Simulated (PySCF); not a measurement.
Isomers of C5H11NSi3.

All values: PBE0/pcSseg-1 (PySCF) at GFN2-xTB geometries, gas phase, one conformer each.

**Question.** Rank by the highest Hirshfeld charge on any atom, highest value first.
A. `[CH2:1]=[CH:2][CH2:3][Si:4]1([C:5]#[N:6])[SiH2:7][CH2:8][SiH2:9]1` with C1–C2–C3–Si4 101°, C2–C3–Si4–C5 179°
B. `[CH:1]#[C:2][C:3]#[C:4][Si@@H:5]([CH2:6][SiH3:7])[SiH2:8][NH2:9]` with C4–Si5–C6–Si7 180°, C4–Si5–Si8–N9 159°, Si5–Si8–N9–H 50° and -172°
C. `[CH3:1][C:2]#[C:3][Si@@:4]([SiH3:5])([C:6]#[N:7])[CH2:8][SiH3:9]` with C3–Si4–C8–Si9 -170°

**Answer.** C (+0.345 e), B (+0.312 e), A (+0.257 e).

**Question.** Rank by the highest IAO charge on any atom, highest value first.
A. `[CH3:1][C:2]#[C:3][Si@@:4]([SiH3:5])([C:6]#[N:7])[CH2:8][SiH3:9]` with C3–Si4–C8–Si9 -170°
B. `[N:1]#[C:2][CH2:3][C:4]1=[CH:5][SiH2:6][C:7]1([SiH3:8])[SiH3:9]` with C2–C3–C4–C5 -89°
C. `[CH2:1]=[CH:2][CH2:3][Si:4]1([C:5]#[N:6])[SiH2:7][CH2:8][SiH2:9]1` with C1–C2–C3–Si4 101°, C2–C3–Si4–C5 179°
D. `[CH:1]#[C:2][C:3]#[C:4][Si@@H:5]([CH2:6][SiH3:7])[SiH2:8][NH2:9]` with C4–Si5–C6–Si7 180°, C4–Si5–Si8–N9 159°, Si5–Si8–N9–H 50° and -172°

**Answer.** A (+0.774 e), B (+0.758 e), D (+0.619 e), C (+0.473 e).

All values together:

```tsv
SMILES	μ (D)	HOMO (eV)	LUMO (eV)	lowest IAO charge (e)	highest IAO charge (e)	lowest Hirshfeld charge (e)	highest Hirshfeld charge (e)
N#CCC1=C[SiH2]C1([SiH3])[SiH3]	3.63	-7.46	-0.91	-0.740 (C)	+0.758 (Si)	-0.230 (C)	+0.352 (Si)
C#CC#C[Si@@H](C[SiH3])[SiH2]N	1.24	-7.22	-1.16	-0.838 (N)	+0.619 (Si)	-0.320 (N)	+0.312 (Si)
CC#C[Si@@]([SiH3])(C#N)C[SiH3]	4.65	-7.90	-0.84	-0.807 (C)	+0.774 (Si)	-0.240 (C)	+0.345 (Si)
C=CC[Si]1(C#N)[SiH2]C[SiH2]1	4.06	-7.48	-1.44	-0.810 (C)	+0.473 (Si)	-0.249 (C)	+0.257 (Si)
```

Conformers: `[N:1]#[C:2][CH2:3][C:4]1=[CH:5][SiH2:6][C:7]1([SiH3:8])[SiH3:9]` with C2–C3–C4–C5 -89°; `[CH:1]#[C:2][C:3]#[C:4][Si@@H:5]([CH2:6][SiH3:7])[SiH2:8][NH2:9]` with C4–Si5–C6–Si7 180°, C4–Si5–Si8–N9 159°, Si5–Si8–N9–H 50° and -172°; `[CH3:1][C:2]#[C:3][Si@@:4]([SiH3:5])([C:6]#[N:7])[CH2:8][SiH3:9]` with C3–Si4–C8–Si9 -170°; `[CH2:1]=[CH:2][CH2:3][Si:4]1([C:5]#[N:6])[SiH2:7][CH2:8][SiH2:9]1` with C1–C2–C3–Si4 101°, C2–C3–Si4–C5 179°.

Time and hardware: 4 timed runs behind this (PBE0/pcSseg-1 NMR shielding; inputs of 20 atoms) took 60 to 93 s of wall time each, on one thread of various Arm Neoverse processors. The hosts were shared, so the times are rough.
